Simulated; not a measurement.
Reactions of C8H14O2 (`CCCC(C(C)=O)C(C)=O`).

Computed with an electronic-structure code on PBE0-D4/def2-TZVP structures; ΔE is electronic, products minus reactants. CCSD(T)/CBS is the MP2 limit (def2-TZVPP, def2-QZVPP) plus CCSD(T) − MP2 in def2-TZVPP, frozen cores. This one scheme is used for every species. DFT in def2-TZVPP. For Ge outer-core shells are correlated without core-valence functions, which leaves a few kJ/mol of doubt a bond. Scalar relativity is left out up to krypton. One conformer a species, not always the lowest.

| reaction | CCSD/CBS(def2) (kcal/mol) | ωB97X-V (kcal/mol) | CCSD(T)/CBS(def2) (kcal/mol) |
| --- | --- | --- | --- |
| `CCCC(C(C)=O)C(C)=O` + `CCC(CC)CC` → `CCCC(CC)CC` + `CCC(C(C)=O)C(C)=O` | -0.4 | -0.4 | -0.4 |
| `CCCC(C(C)=O)C(C)=O` + CH₃SH → `CCCCS` + `CC(=O)CC(C)=O` | -1.0 | -0.3 | -0.4 |
| `CCCC(C(C)=O)C(C)=O` + `N[SiH3]` → `CCN[SiH3]` + `CC(=O)C(C)C(C)=O` | 7.4 | 6.8 | 7.7 |
| `CCCC(C(C)=O)C(C)=O` + `OB(O)S` → `CCSB(O)O` + `CC(=O)C(C)C(C)=O` | 0.0 | -0.3 | -0.2 |
| `CCCC(C(C)=O)C(C)=O` + `C[CH2][Ge][OH]` → `C[CH2][Ge][O]C` + `CCC(C(C)=O)C(C)=O` | 12.1 | 11.2 | 12.2 |
| `CCCC(C(C)=O)C(C)=O` + `CCO` → `CCCOCC` + `CC(=O)CC(C)=O` | 7.9 | 7.0 | 8.6 |

Largest T1 diagnostic: 0.015, for `CC(=O)CC(C)=O`.

Wall-clock times of runs on species here: PBE0-D4/def2-TZVP vibrational analysis (9 runs), 7.5 s to 5 min each. They ran on 2 to 8 threads of various AMD EPYC, Arm Neoverse and Intel Xeon processors (where recorded), plus one NVIDIA H100 GPU for one of the runs. Some shared hosts and GPUs; development build.
